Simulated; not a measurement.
Results of a calculation; reference values are marked as such.
Task: Coulomb parameter of the 6d shell of the dubnium ion Db+ in the model configuration [Rn] 5f14 6d3 7s1, as a second difference U = [E(n + 0.5) + E(n - 0.5) - 2 E(n)] / (0.5)^2 with all orbitals relaxed. "Bare": the charge of the atom changes with n. "Screened": the 7s shell takes up the change at fixed total charge, which measures U(6d,6d) + U(7s,7s) - 2 U(6d,7s). Code: a radial shooting solver on a logarithmic mesh with Libxc functionals. Model: scalar-relativistic Kohn-Sham, PBE, spin-unpolarised, spherical densities, point nucleus. Estimate both.

Result: U(bare) = 8.153 eV, U(screened by 7s) = 0.253 eV, against the Slater integral F0(6d,6d) = 10.519 eV with frozen orbitals.

Time and hardware: 5 timed runs behind this took 0.29 to 0.3 s of wall time each (median 0.29 s), on one thread (processor not recorded).
